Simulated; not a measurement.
Effect of the nuclear size on neutral astatine, [Hg] 6p5. Calculated with a radial shooting solver on a logarithmic mesh with Libxc functionals: Dirac Kohn-Sham, PBE, spin-unpolarised, spherical densities, finite nucleus; open shells are shared between the two j in proportion to 2j + 1; Fermi nuclear charge, rms radius 5.5391 fm. The rms radius is varied about that value; shifts are against it.

[
 {"rms radius (fm)": "4.8966", "total energy shift (eV)": "-38.5", "density at nucleus (e/bohr^3)": "3.713e+06", "1s1/2 shift (meV)": "-15200", "2s1/2 shift (meV)": "-2380", "5s1/2 shift (meV)": "-31.4", "6s1/2 shift (meV)": "-4.43", "6p1/2 shift (meV)": "0.165", "6p3/2 shift (meV)": "0.344"},
 {"rms radius (fm)": "5.2788", "total energy shift (eV)": "-15.9", "density at nucleus (e/bohr^3)": "3.584e+06", "1s1/2 shift (meV)": "-6280", "2s1/2 shift (meV)": "-984", "5s1/2 shift (meV)": "-13.0", "6s1/2 shift (meV)": "-1.83", "6p1/2 shift (meV)": "0.068", "6p3/2 shift (meV)": "0.142"},
 {"rms radius (fm)": "5.5391", "total energy shift (eV)": "0", "density at nucleus (e/bohr^3)": "3.503e+06", "1s1/2 shift (meV)": "0.000", "2s1/2 shift (meV)": "0.000", "5s1/2 shift (meV)": "0.000", "6s1/2 shift (meV)": "0.000", "6p1/2 shift (meV)": "0.000", "6p3/2 shift (meV)": "0.000"},
 {"rms radius (fm)": "6.0432", "total energy shift (eV)": "31.9", "density at nucleus (e/bohr^3)": "3.362e+06", "1s1/2 shift (meV)": "12600", "2s1/2 shift (meV)": "1970", "5s1/2 shift (meV)": "26.0", "6s1/2 shift (meV)": "3.67", "6p1/2 shift (meV)": "-0.137", "6p3/2 shift (meV)": "-0.285"},
 {"rms radius (fm)": "6.7079", "total energy shift (eV)": "76.2", "density at nucleus (e/bohr^3)": "3.2e+06", "1s1/2 shift (meV)": "30100", "2s1/2 shift (meV)": "4710", "5s1/2 shift (meV)": "62.1", "6s1/2 shift (meV)": "8.76", "6p1/2 shift (meV)": "-0.325", "6p3/2 shift (meV)": "-0.681"}
]

Slopes of the eigenvalues against <r^2> in GHz/fm^2, as finite differences over the two radii next to the reference (eigenvalue slopes, not the field-shift constants of lines): 1s1/2 528000, 2s1/2 82700, 5s1/2 1090, 6s1/2 154, 6p1/2 -5.72, 6p3/2 -11.9.

Time and hardware: 5 timed runs behind this took 0.16 s of wall time each, on one thread (processor not recorded).
